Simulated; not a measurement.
Results of a calculation; reference values are marked as such.
All-electron atom: the lutetium ion Lu4+ in [Xe] 4f12 5d1 (not the ground configuration). Code: a radial shooting solver on a logarithmic mesh with Libxc functionals. Model: Dirac Kohn-Sham, PBE, spin-unpolarised, spherical densities, finite nucleus; open shells fill j = l - 1/2 first; Fermi nuclear charge, rms radius 5.37 fm.

Unscreened Slater integrals over Kohn-Sham orbitals (hartree). Large and small components are both included. Empty in this configuration: 5d5/2.

| integral | value |
|---|---|
| F0(5d3/2,5d3/2) | 0.51694 |
| F2(5d3/2,5d3/2) | 0.27377 |
| F0(5d3/2,4f7/2) | 0.65588 |
| F2(5d3/2,4f7/2) | 0.16653 |
| G3(5d3/2,4f7/2) | 0.060058 |
| G5(5d3/2,4f7/2) | 0.046527 |
| F0(5d3/2,4f5/2) | 0.65691 |
| F2(5d3/2,4f5/2) | 0.16437 |
| G1(5d3/2,4f5/2) | 0.067866 |
| G3(5d3/2,4f5/2) | 0.058416 |
| F0(5d3/2,5p3/2) | 0.57954 |
| F2(5d3/2,5p3/2) | 0.29337 |
| G1(5d3/2,5p3/2) | 0.35706 |
| G3(5d3/2,5p3/2) | 0.22165 |
| F0(5d3/2,5d5/2) | 0.51162 |
| F2(5d3/2,5d5/2) | 0.27097 |
| G2(5d3/2,5d5/2) | 0.27077 |
| G4(5d3/2,5d5/2) | 0.18059 |
| F0(4f7/2,4f7/2) | 1.3916 |
| F2(4f7/2,4f7/2) | 0.66790 |
| F4(4f7/2,4f7/2) | 0.42033 |
| F6(4f7/2,4f7/2) | 0.30276 |
| F0(4f7/2,4f5/2) | 1.4013 |
| F2(4f7/2,4f5/2) | 0.67270 |
| F4(4f7/2,4f5/2) | 0.42340 |
| G2(4f7/2,4f5/2) | 0.67047 |
| G4(4f7/2,4f5/2) | 0.42206 |
| G6(4f7/2,4f5/2) | 0.30404 |
| F0(4f7/2,5p3/2) | 0.82587 |
| F2(4f7/2,5p3/2) | 0.26825 |
| G2(4f7/2,5p3/2) | 0.12208 |
| G4(4f7/2,5p3/2) | 0.097844 |
| F0(4f7/2,5d5/2) | 0.64382 |
| F2(4f7/2,5d5/2) | 0.15996 |
| F4(4f7/2,5d5/2) | 0.077244 |
| G1(4f7/2,5d5/2) | 0.065594 |
| G3(4f7/2,5d5/2) | 0.056619 |
| G5(4f7/2,5d5/2) | 0.043999 |
| F0(4f5/2,4f5/2) | 1.4111 |
| F2(4f5/2,4f5/2) | 0.67769 |
| F4(4f5/2,4f5/2) | 0.42661 |
| F0(4f5/2,5p3/2) | 0.82781 |
| F2(4f5/2,5p3/2) | 0.26566 |
| G2(4f5/2,5p3/2) | 0.11865 |
| G4(4f5/2,5p3/2) | 0.095512 |
| F0(4f5/2,5d5/2) | 0.64480 |
| F2(4f5/2,5d5/2) | 0.15786 |
| F4(4f5/2,5d5/2) | 0.075762 |
| G1(4f5/2,5d5/2) | 0.063141 |
| G3(4f5/2,5d5/2) | 0.054956 |
| G5(4f5/2,5d5/2) | 0.042805 |
| F0(5p3/2,5p3/2) | 0.67897 |
| F2(5p3/2,5p3/2) | 0.36780 |
| F0(5p3/2,5d5/2) | 0.57154 |
| F2(5p3/2,5d5/2) | 0.28652 |
| G1(5p3/2,5d5/2) | 0.34421 |
| G3(5p3/2,5d5/2) | 0.21378 |
| F0(5d5/2,5d5/2) | 0.50651 |
| F2(5d5/2,5d5/2) | 0.26849 |
| F4(5d5/2,5d5/2) | 0.17908 |

The run behind this took 0.24 s of wall time on one thread (processor not recorded).
